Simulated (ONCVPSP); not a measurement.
**francium: ONCV pseudisation with PBE, fully relativistic reference atom.**

```
Element                 : Fr (Z = 87)
Generator               : ONCVPSP 4.0.1
Type                    : optimised norm-conserving Vanderbilt (ONCV)
Functional              : PBE
Relativity              : fully relativistic
Frozen core             : [Xe] 4f14 5d10
Valence charge          : 9
Reference configuration : 6s2 6p6 7s1
Partial waves           : 6s+7s: rc 2.25 bohr, ncon 3, nbas 6, qcut 4.6 1/bohr, 2 projectors; 6p: rc 3.45 bohr, ncon 4, nbas 8, qcut 3.8 1/bohr, 2 projectors, debl 0.3 Ha; d scattering state at 0.37 Ha: rc 2.85 bohr, ncon 4, nbas 9, qcut 3.5 1/bohr, 2 projectors, debl 3 Ha; f scattering state at 0.36 Ha: rc 3.25 bohr, ncon 3, nbas 6, qcut 3.3 1/bohr, 3 projectors, debl 0.3 Ha
Local potential         : polynomial inside 1.45 bohr (lpopt 5, dvloc0 4 Ha)
Core correction         : none
```

Open shells are filled in proportion to 2j + 1.

In the p channel the program set the typed energies aside and used -0.404, 0.250 Ha (j = l + 1/2; the other j can differ).

* Cutoffs needed: 8.2 Ha and 9.6 Ha (the cutoffs (Ha) at which the residual kinetic energy of the hardest occupied pseudo-wave falls to 1 and 0.1 mHa per electron) The cutoffs count occupied waves only; projector 3 of the f channel, the hardest unoccupied one, needs 24 Ha at the loose tolerance.
* Ghost test: ghosts flagged at negative energy: f7/2 at -399.4 eV, f5/2 at -368.9 eV; GHOST(+) flagged for s at 0.55 eV, p3/2 at 49.6 eV, d5/2 at 132.5 eV, d3/2 at 133.0 eV; a true bound ghost makes a file unfit for plane-wave use
* Configuration tests: 1 of 4 tests not solved or not reliable

Timing: the ONCVPSP run behind this took 11 s of wall time on one thread (processor not recorded).
